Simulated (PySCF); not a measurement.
C3H5IO2.
Bonds: C1–O2, O2–C3, C3–C4, C4–O5 (double), C4–I6. Hydrogens: H7, H8, H9 on C1; H10, H11 on C3.

Method: PySCF, PBE0-D3(BJ)/def2-SVP geometry optimisation, gas phase, def2 core potentials past Kr; density fitting, grid level 1; the optimiser is geomeTRIC in internal coordinates, started from a GFN2-xTB structure with every atom displaced at random (about 0.01 Å).

Geometry at step 0:
```
atom  x, y, z in Å
C1      1.5721   -0.3729    0.3857
O2      0.3609   -1.0842    0.1419
C3     -0.6501   -0.3816   -0.5350
C4     -1.2597    0.6807    0.3064
O5     -1.0518    1.0279    1.3932
I6     -2.9079    1.6330   -0.8174
H7      2.2731   -1.0592    0.7959
H8      1.9646    0.0721   -0.5574
H9      1.3889    0.4683    1.1172
H10    -0.2547    0.1048   -1.4326
H11    -1.3974   -1.1148   -0.8136
```

**Question.** What forces act on the atoms?

**Answer.** 
| atom | Fx (eV/Å) | Fy (eV/Å) | Fz (eV/Å) |
| --- | --- | --- | --- |
| C1 | -1.860 | 1.527 | -0.416 |
| O2 | 0.124 | 0.302 | -0.099 |
| C3 | 2.087 | -0.668 | 0.876 |
| C4 | -1.308 | 0.057 | -1.043 |
| O5 | 0.745 | 0.247 | 1.475 |
| I6 | -0.230 | 0.165 | -0.270 |
| H7 | 0.808 | -0.845 | 0.450 |
| H8 | 0.014 | -0.178 | 0.218 |
| H9 | 0.269 | -0.621 | -0.464 |
| H10 | -0.068 | 0.192 | -0.507 |
| H11 | -0.581 | -0.179 | -0.219 |

The largest, 2.44 eV/Å, acts on C1; the rms over all components is 0.787 eV/Å. The forces sum to zero within rounding, as they must for an isolated molecule in no field.

**Question.** Give the force on C1 in Eh/bohr and in nN.

**Answer.** 2.442 eV/Å ÷ 51.422 = 0.04749 Eh/bohr, and 2.442 eV/Å × 1.602 = 3.91 nN.

**Question.** How far is this geometry from the end of the optimisation?

**Answer.** 0.140 eV above it, and 0.040 Å rms away after alignment. The bonds farthest from their final lengths, with half the difference of the two atoms' forces along the bond (positive lengthens):

```csv
bond,now (Å),final (Å),force along bond (eV/Å)
C1–H7,1.063,1.098,+1.81
C3–C4,1.486,1.519,+0.41
O2–C3,1.405,1.373,-1.18
C1–H9,1.130,1.103,-0.99
C1–O2,1.426,1.405,-0.56
C3–H11,1.083,1.102,+0.90
```

The angle farthest from its final value is C3–C4–O5, 132.2° against 128.0°.

Of the 6 listed bonds off by 0.010 Å or more, this force points towards the final length in 6.

What follows is the cost of the whole optimisation. Hardware: one thread of an AMD EPYC 9R14, shared host with 96 logical CPUs at a one-minute load of 29. Cost: 30 s wall, 0.53 GiB resident at most.
